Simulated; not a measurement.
Input:

Input:
```yaml
crystal:
  periodic: [false, false, false]
  atoms:
    - {symbol: C, position_ang: [-0.90460423, -0.84732698, 0.11065920]}
    - {symbol: C, position_ang: [-1.06018108, 0.61470875, -0.21602431]}
    - {symbol: C, position_ang: [0.15747036, 0.12761119, 0.49611742]}
    - {symbol: N, position_ang: [1.44757121, 0.09578820, -0.26068901]}
    - {symbol: H, position_ang: [-0.71084687, -1.52651156, -0.71038905]}
    - {symbol: H, position_ang: [-1.48809910, -1.27667292, 0.91219987]}
    - {symbol: H, position_ang: [-1.75324154, 1.21500696, 0.35544829]}
    - {symbol: H, position_ang: [-0.96997087, 0.90861000, -1.25450300]}
    - {symbol: H, position_ang: [0.33551045, 0.37797384, 1.53179942]}
    - {symbol: H, position_ang: [1.91776843, 1.00575094, -0.23487798]}
    - {symbol: H, position_ang: [2.08906113, -0.60397470, 0.12480599]}
    - {symbol: H, position_ang: [1.29070966, -0.14065778, -1.24417437]}
basis:
  gaussian:
    orbitals: def2-TZVPD
hamiltonian:
  xc: {name: r2SCANh}
total_charge: 1
output: {forces: true}
```

Question: Which total energy does the run end on?

Answer: -173.55493 Eh (r2SCANh/def2-TZVPD). The basis has 220 functions.
